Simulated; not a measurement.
C2H9AsFGa, SMILES `[CH3][Ga-]([CH3])([F])[AsH3+]`. Charge 0, multiplicity 1.

Z-matrix (Å, degrees):
```
C
Ga 1 1.966
H 1 1.091 2 110.7
H 1 1.092 2 111.6 3 121.4
H 1 1.093 2 110.0 3 -119.2
C 2 1.966 1 130.5 3 -173.6
F 2 1.802 1 112.8 3 30.6
As 2 2.752 1 102.2 3 -55.7
H 6 1.092 2 111.6 1 52.0
H 6 1.091 2 110.7 1 173.4
H 6 1.093 2 110.0 1 -67.5
H 8 1.508 2 113.3 1 57.4
H 8 1.514 2 133.9 1 -68.3
H 8 1.508 2 113.3 1 166.1
```

**Question.** List the harmonic frequencies (cm⁻¹, unscaled) at PBE0-D4/def2-TZVP. (Estimate.)

**Answer.** The program gave: 66, 70, 79, 86, 90, 110, 135, 158, 175, 252, 276, 539, 601, 606, 677, 699, 733, 767, 900, 1009, 1009, 1224, 1225, 1447, 1449, 1451, 1457, 2258, 2289, 2299, 3051, 3052, 3132, 3133, 3148, 3148.

**Question.** Is this a minimum?

**Answer.** Yes, all 36 modes are real.

**Question.** Give the ideal-gas thermochemistry at 298.15 K and 1 bar (rigid rotor, harmonic oscillator; point group Cs, symmetry number 1).

**Answer.** Zero-point energy 256.0 kJ/mol; H(298) − E = 288.4 kJ/mol; entropy 452.1 J/(mol·K), of which translation 174.7, rotation 121.8, vibration 155.6; G(298) − E = 153.6 kJ/mol. Modes under 100 cm⁻¹ are hindered rotations or soft bends, so the harmonic entropy is rough.

**Question.** Rotational constants (cm⁻¹)?

**Answer.** 0.08937, 0.0355, 0.03366.

Wall times of runs on this molecule (14 atoms): PBE0-D4/def2-TZVP relaxation, 8 min; PBE0-D4/def2-TZVP vibrational analysis, 10 min. They ran on 8 threads of Intel Xeon at 2.5 GHz. The hosts were shared, so the times are rough. The program was a development build.
